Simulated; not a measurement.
Species: the einsteinium ion Es0.5+. Configuration: [Hg] 5f(up 5.5, down 5.5) 7s2 6p(up 2.75, down 2.75) (fractional occupations, a model configuration).

All-electron calculation, scalar-relativistic Kohn-Sham, r2SCAN, spin-polarised, spherical densities, finite nucleus; meta-GGA in the generalised Kohn-Sham scheme; Fermi nuclear charge, rms radius 5.85 fm (estimated from 0.836 A^(1/3) + 0.57 fm). Program: a radial shooting solver on a logarithmic mesh with Libxc functionals.

Energy parts (hartree):
part                       energy
total                 -33798.0240
kinetic                41075.2002
electron-nucleus      -86766.5986
Hartree                12433.3790
exchange-correlation    -540.0047

Orbitals (lengths in bohr, moments of r in powers of bohr):
orbital  occ.  eigenvalue (hartree)   <1/r>       <r^4>      <r>
1s          2             -5113.364   140.8   1.313e-07  0.01220
2s          2             -985.6243   33.28  0.00001729  0.05114
2p          6             -795.8864   26.56  0.00001709  0.04873
3s          2             -255.3067   12.18   0.0006068   0.1321
3p          6             -203.3677   10.32   0.0007704   0.1381
3d         10             -163.1723   9.472   0.0006029   0.1263
4s          2             -68.19026   5.331     0.01180   0.2840
4p          6             -51.22954   4.600     0.01702   0.3089
4d         10             -35.83785   4.147     0.02101   0.3195
4f         14             -20.19709   3.804     0.02169   0.3101
5s          2             -15.76378   2.447      0.1970   0.5800
5p          6             -10.37717   2.087      0.3317   0.6561
5d         10              -5.12787   1.754      0.6437   0.7586
5f         11              -0.36292   1.184       6.141    1.138
6s          2              -2.37398   1.038       4.844    1.279
6p        5.5              -1.11802  0.7997       13.36    1.616
7s          2              -0.27020  0.3431       329.7    3.621

The highest occupied level is 7s at -7.353 eV. Summed over all electrons, <r^2> = 81.23 bohr^2, which gives a Langevin (diamagnetic) susceptibility term of -64.3 x 10^-6 cm^3/mol. The electron density at the nucleus is 1.255e+07 e/bohr^3 (large components only). The density falls to 0.001 e/bohr^3 at r = 4.91 bohr.

Cost: the run behind this took 0.34 s of wall time on one thread (processor not recorded).
